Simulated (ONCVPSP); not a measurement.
## Building the ONCV potential for hafnium (Hf) (PBE, scalar-relativistic).

* Element: hafnium (Hf)
* Generator: ONCVPSP 4.0.1
* Type: optimised norm-conserving Vanderbilt (ONCV)
* Functional: PBE
* Relativity: scalar-relativistic
* Frozen core: [Kr] 4d10
* Valence charge: 26
* Reference configuration: 4f14 5s2 5p6 5d2 6s1 (charge +1)
* Partial waves: 5s+6s: rc 1.50 bohr, ncon 4, nbas 7, qcut 9.4 1/bohr, 2 projectors; 5p: rc 1.70 bohr, ncon 3, nbas 6, qcut 9 1/bohr, 1 projector; 5d: rc 2.20 bohr, ncon 3, nbas 7, qcut 4.1 1/bohr, 2 projectors, debl 2 Ha; 4f: rc 1.00 bohr, ncon 5, nbas 8, qcut 16.5 1/bohr, 2 projectors, debl 1.2 Ha
* Local potential: polynomial inside 0.70 bohr (lpopt 5, dvloc0 3 Ha)
* Core correction: Teter function, fcfact 2.75, rcfact 1.7

All-electron outer shells of the reference configuration (PBE, scalar-relativistic, ld1.x):

```csv
shell,level (eV),outermost node (bohr),outermost maximum (bohr)
4d,-213.60,0.23,0.47
5s,-73.94,0.55,1.01
5p,-42.51,0.60,1.16
4f,-23.76,–,0.45
6s,-10.97,1.36,2.78
5d,-9.21,0.67,1.67
```

Problem. Does this generation succeed?

Solution. No. ONCVPSP 4.0.1 stopped with "ERROR pspot: first pseudo wave function has node, program will stop": the optimised pseudo-wave of the first projector has a node, so the radial equation cannot be inverted for a potential. It happened in the s channel.

Run time: the ONCVPSP run behind this lasted 0.28 s of wall time on one thread (processor not recorded).
